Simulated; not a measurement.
# Nudged elastic band run: BBrFH3

Input file:

```yaml
crystal:
  periodic: [false, false, false]
  atoms:
    - { symbol: B, position_ang: [-0.013077, 0.463403, -0.162539] }
    - { symbol: F, position_ang: [-5.7e-05, 0.290048, 1.152683] }
    - { symbol: H, position_ang: [1.049338, 0.57677, -0.720101] }
    - { symbol: H, position_ang: [-1.08672, 0.504219, -0.708513] }
    - { symbol: Br, position_ang: [0.11925, -3.234803, 1.450126] }
    - { symbol: H, position_ang: [0.075965, -1.882836, 1.910644] }
basis:
  gaussian: { orbitals: def2-SVP }
hamiltonian:
  xc: b3lyp
neb:
  order_check: false
  images: 5
  f_tol: 0.05
  max_iterations: 60
  initial_path: linear
  final_atoms:
    - { symbol: B, position_ang: [0.0164437, -0.42067294, -0.16602171] }
    - { symbol: F, position_ang: [0.00752171, 0.14156545, 1.74011227] }
    - { symbol: H, position_ang: [1.05787741, 0.08141065, -0.47376255] }
    - { symbol: H, position_ang: [-1.05951682, 0.01035203, -0.46258765] }
    - { symbol: Br, position_ang: [0.08350729, -2.35823591, 0.2095467] }
    - { symbol: H, position_ang: [0.03886571, -0.73761828, 2.07501293] }
```

Command:

```bash
$ dft run input.yaml --threads 2 --pin off --max-ram 3072MiB --backend cpu --events-out ev --progress --plain --runs-dir out
```

Output, in part (warnings, iteration lines, the closing report on the highest movable image, with atoms numbered from 0):

```
NEB end point (image 0): max|allowed force component| = 2.915e-3 eV/Å (the criterion of neb.relax_end_points is 1.000e-2)
NEB end point (image 6): max|allowed force component| = 1.151e-2 eV/Å (the criterion of neb.relax_end_points is 1.000e-2)
NEB iter   1: max|band force component| = 4.355e0 eV/Å  barrier→ = 2.5799 eV  barrier← = 1.8447 eV  Δτ_max = 0.2000 Å  (167 SCF iters)
NEB iter   2: max|band force component| = 3.357e0 eV/Å  barrier→ = 1.5155 eV  barrier← = 0.7803 eV  Δτ_max = 0.2000 Å  (141 SCF iters)
NEB iter   3: max|band force component| = 3.406e0 eV/Å  barrier→ = 1.0617 eV  barrier← = 0.3264 eV  Δτ_max = 0.1013 Å  (156 SCF iters)
NEB iter   4: max|band force component| = 1.141e0 eV/Å  barrier→ = 0.9408 eV  barrier← = 0.2056 eV  Δτ_max = 0.1167 Å  (139 SCF iters)
NEB iter   5: max|band force component| = 7.497e-1 eV/Å  barrier→ = 0.8925 eV  barrier← = 0.1573 eV  Δτ_max = 0.1980 Å  (142 SCF iters)
NEB iter   6: max|band force component| = 6.938e-1 eV/Å  barrier→ = 0.8611 eV  barrier← = 0.1259 eV  Δτ_max = 0.0647 Å  (140 SCF iters)
NEB iter   7: max|band force component| = 3.818e-1 eV/Å  barrier→ = 0.8552 eV  barrier← = 0.1200 eV  CI = image 5  Δτ_max = 0.2000 Å  (138 SCF iters)
NEB iter   8: max|band force component| = 2.590e1 eV/Å  barrier→ = 5.3206 eV  barrier← = 4.5854 eV  CI = image 1  Δτ_max = 0.0995 Å  (154 SCF iters)
NEB iter   9: max|band force component| = 2.005e1 eV/Å  barrier→ = 3.5111 eV  barrier← = 2.7759 eV  CI = image 1  Δτ_max = 0.1997 Å  (137 SCF iters)
NEB iter  10: max|band force component| = 1.762e1 eV/Å  barrier→ = 3.0119 eV  barrier← = 2.2766 eV  CI = image 1  Δτ_max = 0.2000 Å  (138 SCF iters)
NEB iter  11: max|band force component| = 1.408e1 eV/Å  barrier→ = 2.1018 eV  barrier← = 1.3665 eV  CI = image 1  Δτ_max = 0.1971 Å  (144 SCF iters)
NEB iter  12: max|band force component| = 1.045e1 eV/Å  barrier→ = 1.3402 eV  barrier← = 0.6050 eV  CI = image 1  Δτ_max = 0.1975 Å  (142 SCF iters)
NEB iter  13: max|band force component| = 8.771e0 eV/Å  barrier→ = 1.0084 eV  barrier← = 0.2732 eV  CI = image 5  Δτ_max = 0.2000 Å  (145 SCF iters)
NEB iter  14: max|band force component| = 3.400e0 eV/Å  barrier→ = 1.0026 eV  barrier← = 0.2674 eV  CI = image 5  Δτ_max = 0.1965 Å  (145 SCF iters)
NEB iter  15: max|band force component| = 1.757e0 eV/Å  barrier→ = 1.0014 eV  barrier← = 0.2661 eV  CI = image 5  Δτ_max = 0.2000 Å  (142 SCF iters)
NEB iter  16: max|band force component| = 1.071e0 eV/Å  barrier→ = 1.0013 eV  barrier← = 0.2661 eV  CI = image 5  Δτ_max = 0.1976 Å  (141 SCF iters)
NEB iter  17: max|band force component| = 1.891e0 eV/Å  barrier→ = 1.0012 eV  barrier← = 0.2660 eV  CI = image 5  Δτ_max = 0.0996 Å  (135 SCF iters)
NEB iter  18: max|band force component| = 1.604e0 eV/Å  barrier→ = 1.0012 eV  barrier← = 0.2660 eV  CI = image 5  Δτ_max = 0.0994 Å  (133 SCF iters)
NEB iter  19: max|band force component| = 1.508e-1 eV/Å  barrier→ = 1.0012 eV  barrier← = 0.2660 eV  CI = image 5  Δτ_max = 0.0504 Å  (128 SCF iters)
NEB iter  20: max|band force component| = 8.911e-2 eV/Å  barrier→ = 1.0012 eV  barrier← = 0.2660 eV  CI = image 5  Δτ_max = 0.0977 Å  (119 SCF iters)
NEB iter  21: max|band force component| = 2.459e-2 eV/Å  barrier→ = 1.0012 eV  barrier← = 0.2660 eV  CI = image 5  Δτ_max = 0.0000 Å  (241 SCF iters)
Total energy: -73478.13651111 eV, -2700.2717115134 hartree
Atom 0 at     0.011259    -0.243286    -0.010012 Å, force    -0.000004    -0.000017    -0.000981 eV/Å
Atom 1 at     0.001489     0.273237     1.439482 Å, force    -0.000011     0.000371     0.000291 eV/Å
Atom 2 at     1.065574    -0.033365    -0.534939 Å, force     0.000007     0.000030     0.000208 eV/Å
Atom 3 at    -1.060260    -0.104992    -0.523743 Å, force    -0.000008     0.000030     0.000208 eV/Å
Atom 4 at     0.085104    -2.305238     0.819873 Å, force     0.000007    -0.000195     0.000061 eV/Å
Atom 5 at     0.041533    -0.869555     1.731637 Å, force     0.000008    -0.000219     0.000214 eV/Å
Dipole moment:     0.000597     0.005159     0.146416 e Å
```

The forces met the threshold. Another band between the same ends (5 images) ends at a top of the same energy, where a vibrational analysis finds 1 clearly imaginary mode. The orbitals stay closed-shell, which can raise the energy where a bond breaks towards radicals; this wasn't checked here.

Final band (atoms are numbered from 1 in the order of the input):

```
image  path coordinate (Å)  energy (eV)  B1–F2 (Å)  Br5–H6 (Å)  B1–Br5 (Å)
    0                 0.00         0.00       1.33        1.43        4.04
    1                 0.45         0.00       1.33        1.43        3.67
    2                 0.91         0.01       1.33        1.43        3.28
    3                 1.36         0.08       1.34        1.43        2.94
    4                 1.81         0.44       1.38        1.47        2.54
    5                 2.26         1.00       1.54        1.70        2.22
    6                 2.99         0.74       1.99        2.47        1.97
```

The run took 110 s on 2 threads of Arm Neoverse V2, with other jobs on the host, peak memory 0.17 GiB.
